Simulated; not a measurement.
Reactions of CCl2GaNO (`O=C=[N][Ga]([Cl])[Cl]`).

Program: an electronic-structure code. Geometries: PBE0-D4/def2-TZVP. ΔE: electronic, gas phase. CBS: MP2 limit from def2 TZ/QZ plus the TZ coupled-cluster correction, frozen cores. This one scheme is used for every species. Elements past krypton have def2 core potentials. For Ga, I outer-core shells are correlated without core-valence functions, which leaves a few kJ/mol of doubt a bond. Scalar relativity is left out up to krypton. Each species was taken in one conformer, which may not be the lowest.

Task: Order these by ΔE at CCSD(T)/CBS, lowest first. (An estimate is asked.)
A. `O=C=[N][Ga]([Cl])[Cl]` + NH₃ → `[NH2][Ga]([Cl])[Cl]` + `N=C=O`
B. `O=C=[N][Ga]([Cl])[Cl]` + HI → `[Cl][Ga]([Cl])[I]` + `N=C=O`
C. `O=C=[N][Ga]([Cl])[Cl]` + CH₃SH → `C[S][Ga]([Cl])[Cl]` + `N=C=O`

Result: B (-12.8 kcal/mol), C (-4.7 kcal/mol), A (+6.5 kcal/mol).

Largest T1 diagnostic: 0.018, for `N=C=O`.

Wall-clock times of runs on species here: PBE0-D4/def2-TZVP vibrational analysis (8 runs), 3.6 s to 3 min each. They ran on 2 to 4 threads of various AMD EPYC, Arm Neoverse and Intel Xeon processors (where recorded). Some shared hosts; development build.
